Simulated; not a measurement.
Reaction (ligand exchange at the Al–C bond): `C#[C][Al]([F])[F]` + H–F → `[F][Al]([F])[F]` + acetylene

Gas-phase electronic energies from the program, PBE0-D4/def2-TZVP geometries. CBS: MP2 limit from def2 TZ/QZ plus the TZ coupled-cluster correction, frozen cores. This one scheme is used for every species.

```json
{"species": "`C#[C][Al]([F])[F]`", "CCSD/def2-SVP energy (Eh)": "-517.61234"}
{"species": "H–F", "CCSD/def2-SVP energy (Eh)": "-100.13731"}
{"species": "`[F][Al]([F])[F]`", "CCSD/def2-SVP energy (Eh)": "-540.76000"}
{"species": "`C#C`", "CCSD/def2-SVP energy (Eh)": "-77.03456"}
```

(1) Work out ΔE.

Largest T1 diagnostic among the species: 0.014.

Results:

(1) ΔE = (-540.76000) + (-77.03456) − (-517.61234) − (-100.13731) = -0.04491 Eh = -117.9 kJ/mol. CCSD(T)/CBS gives -110.4 kJ/mol.

At CCSD(T), def2-SVP lies −5.1 kJ/mol from the extrapolated value and def2-TZVPP +1.2 kJ/mol. Leaving LDA and LC-ωPBE aside and taking each functional with its dispersion term where it has one, the values, not all of them listed here, spread over 15.3 kJ/mol, from CAM-B3LYP-D4 to revPBE-D4.

Wall times of runs on species here (2 to 6 atoms): revPBE-D4/def2-TZVPP single point (4 runs), 0.15 to 1.8 s each on 2 to 4 threads; PBE0-D4/def2-TZVP vibrational analysis (3 runs), 1.2 to 80 s each on 2 threads. The processor was AMD EPYC 9R45 (where recorded). Some hosts were shared, and the program was a development build.
